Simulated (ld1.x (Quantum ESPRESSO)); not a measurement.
Scattering properties, TM potential for helium (He)

He, norm-conserving Troullier–Martins (Kleinman–Bylander form), made with ld1.x (Quantum ESPRESSO) 7.5 (PBE, non-relativistic). Core none, reference 1s2. Waves: 1s (bound): rc 0.85 bohr; 2p channel at 0.5 Ry: rc 0.75 bohr. Local part: all-electron potential smoothed inside 0.82 bohr (lloc = -1). Core correction: none.

The phase is arctan(r·u′/u) with u = r·R(r), unwrapped; energies in Ry, scanned from -3 to 5 Ry. A pole is an energy at which the radial function vanishes at the test radius. The pseudo phase is shifted by a multiple of π to meet the all-electron one at the reference energy, and phase errors are pseudo minus all-electron; the curves can meet again beyond the range given. Levels narrower than the energy grid can be missing from the lists of poles.

Question: For each channel, where are the poles, and over which energies does the pseudopotential scatter like the atom?

Answer:

| channel | radius (bohr) | reference energy (Ry) | poles, all-electron | poles, pseudo | unbroken range about the reference energy with phases within 0.05 rad | phase error 1 Ry above the reference energy (rad) |
| --- | --- | --- | --- | --- | --- | --- |
| s | 0.95 | -1.16 | 3.00 | 3.04 | the whole range | +0.001 |
| p | 0.95 | 0.50 | none | none | the whole range | +0.000 |

Phases in the s channel:

```tsv
E (Ry)	all-electron	pseudo
-3.00	0.554	0.555
-2.76	0.463	0.464
-2.52	0.357	0.358
-2.28	0.233	0.233
-2.04	0.091	0.092
-1.80	-0.066	-0.066
-1.56	-0.232	-0.232
-1.32	-0.400	-0.400
-1.08	-0.560	-0.560
-0.84	-0.706	-0.706
-0.60	-0.835	-0.835
-0.36	-0.946	-0.946
-0.12	-1.042	-1.041
0.12	-1.123	-1.122
0.36	-1.192	-1.191
0.60	-1.251	-1.250
0.84	-1.303	-1.301
1.08	-1.347	-1.346
1.32	-1.387	-1.385
1.56	-1.422	-1.420
1.80	-1.453	-1.451
2.04	-1.481	-1.479
2.28	-1.506	-1.504
2.52	-1.530	-1.527
2.76	-1.551	-1.548
3.00	-1.571	-1.568
3.24	-1.589	-1.586
3.48	-1.607	-1.603
3.72	-1.623	-1.619
3.96	-1.639	-1.635
4.20	-1.653	-1.649
4.44	-1.668	-1.663
4.68	-1.681	-1.677
4.92	-1.695	-1.690
```

Time and hardware: the calculation behind this took 1.4 s (wall time) on one thread (processor not recorded).
